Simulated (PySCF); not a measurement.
PySCF input:

```python
from pyscf import gto, scf, dft

mol = gto.M(
    atom='''
    B     0.00005098    0.01358406    0.82045483
    B    -0.00005098   -0.01358406   -0.82045483
    H     1.01557123    0.03272412    1.49609666
    H    -1.01538528    0.01682331    1.49648612
    H     1.01538528   -0.01682331   -1.49648612
    H    -1.01557123   -0.03272412   -1.49609666
    ''',
    basis='def2-tzvpd',
    charge=0,
    spin=0,
    verbose=4,
)

mf = dft.RKS(mol, xc='m062x').density_fit(auxbasis='def2-universal-jkfit')
mf.grids.level = 4
mf.conv_tol = 1e-9
mf.max_cycle = 100
mf.max_memory = 1500
mf.kernel()
if not mf.converged:
    mf = mf.newton()
    mf.kernel(mf.make_rdm1())
mf.analyze()
```

### Question
What final total energy does it print?

### Answer
-51.99087 Eh (M06-2X/def2-TZVPD).

This state (charge 0, singlet) is run at the relaxed geometry of the species with charge -1 and multiplicity 2.
